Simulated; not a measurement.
CClGeN, SMILES `N#[C][Ge][Cl]` (excited triplet) (charge 0, multiplicity 3). This triplet is an excited state, 2.06 eV above the relaxed singlet at the level frozen-core CCSD(T)/cc-pVTZ // B3LYP-D3(BJ)/def2-TZVP.

Computed with PBE0/cc-pVTZ // B3LYP-D3(BJ)/def2-TZVP.

Input:
```yaml
crystal:
  periodic: [false, false, false]
  atoms:
    - { symbol: N, position_ang: [-2.050968, -0.316045, 0.123387] }
    - { symbol: C, position_ang: [-0.983089, 0.070516, -0.111236] }
    - { symbol: Ge, position_ang: [0.718809, 0.819946, -0.481085] }
    - { symbol: Cl, position_ang: [2.315244, -0.574417, -0.892107] }
basis:
  gaussian: { orbitals: cc-pVTZ }
hamiltonian:
  xc: pbe0
magnetization:
  spin_polarized: true
  initial_magnetization: 2
```

Output:

```
Functional definition: PBE0
1064 factors; their error is unknown
mean field evaluation 1: about -71544.7084 eV, gradient 4.1e1 eV
mean field evaluation 2: about -71427.7858 eV, gradient 1.3e2 eV
mean field evaluation 4: about -71552.8078 eV, gradient 1.6e1 eV
mean field evaluation 8: about -71553.8471 eV, gradient 2.3e-1 eV
mean field evaluation 16: about -71554.1306 eV, gradient 1.6e-3 eV
mean field -71554.13063087 eV, -2629.5657995528 hartree, gradient 4.7e-5 eV, S^2 2.006541; 0 other end points of the search recorded, 0 dependent functions left out
reference -71554.13065525 eV, -2629.5658004487 hartree; 32, 30 occupied and 105, 107 virtual orbitals, 1064 factors
Total energy: -71554.13065525 eV, -2629.5658004487 hartree
```
